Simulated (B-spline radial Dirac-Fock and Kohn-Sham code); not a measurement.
**Es²⁺: scattering cross sections and density moments**

System: the Es²⁺ ion in the configuration [Rn] 5f11, inside a Watson sphere of charge -2 and radius 1.6 Å (a model of the Madelung potential; inside it an electron's potential energy is raised by 18.0 eV).

Method: Dirac-Fock orbitals of the configuration average with a finite nucleus. Computed with an atomic code on a B-spline grid.

| Item | Value |
| --- | --- |
| Sum of ⟨r⟩ | 50.17 bohr |
| Sum of ⟨r²⟩ | 53.33 bohr² |
| Sum of ⟨1/r⟩ | 901.96 per bohr |
| Langevin diamagnetic susceptibility | -42.2 × 10⁻⁶ cm³/mol |
| Lamb shielding (α²/3)Σ⟨1/r⟩ | 16010 ppm |

Coherent scattering is the Thomson cross section weighted by f₀², without anomalous dispersion; incoherent scattering is Klein-Nishina weighted by S. The Lamb formula is the non-relativistic shielding expression. Electron correlation is left out.

```
hν (keV)  coherent (b)  incoherent (b)  incoherent per electron (b)
       1          6101          0.9089                      0.00937
       5          4150           9.000                       0.0928
  8.0478          3043           13.94                        0.144
 17.4793          1484           24.38                        0.251
      30         754.5           31.46                        0.324
     200         36.85           35.86                        0.370
     500         6.933           27.15                        0.280
    1000         1.852           20.21                        0.208
```

Incoherent scattering overtakes coherent scattering between 200 and 500 keV.
